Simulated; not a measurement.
CH6AlBFNO. Charge 0, multiplicity 1. The bonds changed during the relaxation, so this is another structure than the one it started from.

```xyz
12

B    -1.007    2.220    0.021
Al    0.116    0.638   -0.846
O    -0.690   -0.978   -0.994
C    -0.094   -1.607    0.007
N     0.959   -0.668    0.518
F    -0.941   -1.819    1.083
H    -1.959    2.712   -0.520
H    -0.747    2.719    1.084
H     1.262    0.910   -1.925
H     0.323   -2.590   -0.248
H     1.895   -0.988    0.298
H     0.882   -0.550    1.523
```

(1) What are the harmonic wavenumbers in cm⁻¹ at PBE0-D4/def2-TZVP (finite differences of forces, unscaled)? (Estimate.)

(2) Is this a minimum?

(3) Give the ideal-gas thermochemistry at 298.15 K and 1 bar (rigid rotor, harmonic oscillator; point group C1, symmetry number 1).

(4) Rotational constants (cm⁻¹)?

Results:

(1) The calculation gave: 40, 120, 138, 175, 350, 418, 448, 455, 537, 546, 607, 671, 700, 759, 851, 901, 969, 1025, 1161, 1197, 1272, 1365, 1383, 1609, 1872, 2545, 2615, 3041, 3524, 3611.

(2) Yes, all 30 modes are real.

(3) Zero-point energy 208.8 kJ/mol; H(298) − E = 232.2 kJ/mol; entropy 366.3 J/(mol·K), of which translation 166.9, rotation 114.2, vibration 85.2; G(298) − E = 123.0 kJ/mol. Modes under 100 cm⁻¹ are hindered rotations or soft bends, so the harmonic entropy is rough.

(4) 0.1569, 0.06681, 0.063.

Wall times of runs on this molecule (12 atoms): PBE0-D4/def2-TZVP relaxation, 37 s; PBE0-D4/def2-TZVP vibrational analysis, 2.1 min. They ran on 4 threads (processor not recorded). The program was a development build.
